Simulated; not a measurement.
Zr+, 39 electrons, occupied as [Kr] 4d2 5s1 (the NIST ground configuration). Method: Dirac Kohn-Sham, PBE, spin-unpolarised, spherical densities, point nucleus; open shells are shared between the two j in proportion to 2j + 1; computed with a radial shooting solver on a logarithmic mesh with Libxc functionals.

Normalised radial functions P(r) = r R(r) (large component), r in bohr:

r          3d5/2    4d3/2    5s1/2
0.004584  0.0001   0.0000   0.0373
0.006114  0.0003   0.0001   0.0459
0.008154  0.0007   0.0002   0.0551
0.01088   0.0015   0.0004   0.0639
0.01462   0.0035   0.0010   0.0706
0.0195    0.0078   0.0022   0.0716
0.02601   0.0170   0.0046   0.0633
0.03469   0.0361   0.0097   0.0411
0.04627   0.0740   0.0196   0.0028
0.06172   0.1455   0.0382  -0.0483
0.08231   0.2710   0.0704  -0.0982
0.1098    0.4712   0.1208  -0.1205
0.1464    0.7523   0.1893  -0.0862
0.1953    1.0813   0.2635   0.0124
0.2605    1.3700   0.3132   0.1330
0.3474    1.4935   0.2942   0.1858
0.4634    1.3638   0.1696   0.0956
0.618     1.0129  -0.0601  -0.1102
0.8243    0.5888  -0.3428  -0.2837
1.099     0.2550  -0.5893  -0.2586
1.478     0.0730  -0.7104   0.0138
1.971     0.0133  -0.6705   0.3664
2.629     0.0013  -0.5213   0.5938
3.507     0.0001  -0.3329   0.5854
4.678     0.0000  -0.1646   0.3888
6.239     0.0000  -0.0583   0.1704
8.321     0.0000  -0.0130   0.0445
11.1      0.0000  -0.0016   0.0060

3d5/2: eigenvalue -180.27 eV, 0 radial nodes, <r> = 0.454 bohr, 90 % of the charge inside 0.730 bohr. 4d3/2: eigenvalue -10.067 eV, 1 radial node at r = 0.578 bohr, <r> = 2.12 bohr, 90 % of the charge inside 3.43 bohr. 5s1/2: eigenvalue -9.943 eV, 4 radial nodes at r = 0.0471, 0.190, 0.535, 1.46 bohr, <r> = 3.43 bohr, 90 % of the charge inside 5.01 bohr.

The calculation behind this took 0.18 s of wall time on one thread (processor not recorded).
